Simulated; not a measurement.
Reaction (formal exchange of groups at a Te–C bond): `OC(F)[TeH]` + `[CH3][AlH2]` → `[CH3][AlH][TeH]` + `OCF`

Isolated molecules relaxed with PBE0-D4/def2-TZVP; ΔE leaves out vibrations. CBS: MP2 limit from def2 TZ/QZ plus the TZ coupled-cluster correction, frozen cores. This one scheme is used for every species. DFT in def2-TZVPP. B3LYP here is the variant with VWN-RPA as its local correlation; programs differ in this. Elements past krypton have def2 core potentials. For Te outer-core shells are correlated without core-valence functions, which leaves a few kJ/mol of doubt a bond. Each species was taken in one conformer, which may not be the lowest.

(1) Is it downhill or uphill in electronic energy at CCSD(T)/CBS, and by how much? (An estimate is asked.)

(2) What do these levels give: BLYP-D4, r2SCAN-D4, B3LYP-D4, ωB97X-V, ωB97M-V, PBE-QIDH, PBE0, r2SCANh, CCSD/def2-SVP, CCSD(T)/def2-SVP, CCSD(T)/def2-TZVPP, MP2/CBS(def2)? (Estimate.)

Largest T1 diagnostic among the species: 0.012.

## Answers

(1) Computed: Downhill: ΔE = -42.3 kcal/mol.

(2) The calculation gave: BLYP-D4 -37.3, r2SCAN-D4 -41.2, B3LYP-D4 -40.2, ωB97X-V -41.0, ωB97M-V -41.1, PBE-QIDH -44.3, PBE0 -42.7, r2SCANh -42.2, CCSD/def2-SVP -44.1, CCSD(T)/def2-SVP -43.3, CCSD(T)/def2-TZVPP -42.2, MP2/CBS(def2) -43.6 kcal/mol.

From BLYP to BHLYP (50 % exact exchange), in def2-TZVPP and without D4, ΔE moves by −5.0 kcal/mol. In def2-TZVPP, CCSD(T) changes the Hartree–Fock value by +4.1 kcal/mol (the triples alone add +0.8 kcal/mol) and MP2 changes it by +2.8 kcal/mol.

Wall times of runs on species here (6 to 8 atoms): BLYP-D4/def2-TZVPP single point (4 runs), 0.75 to 2.3 s each; B3LYP-D4/def2-TZVPP single point (4 runs), 1.1 to 4.5 s each; wB97M-V/def2-TZVPP single point (4 runs), 3.1 to 13 s each; PBE0-D4/def2-TZVP vibrational analysis (4 runs), 24 s to 1.9 min each. They ran on 2 threads of AMD EPYC 9R14 or Arm Neoverse V2 (where recorded). Some hosts were shared, so the times are rough. The program was a development build.
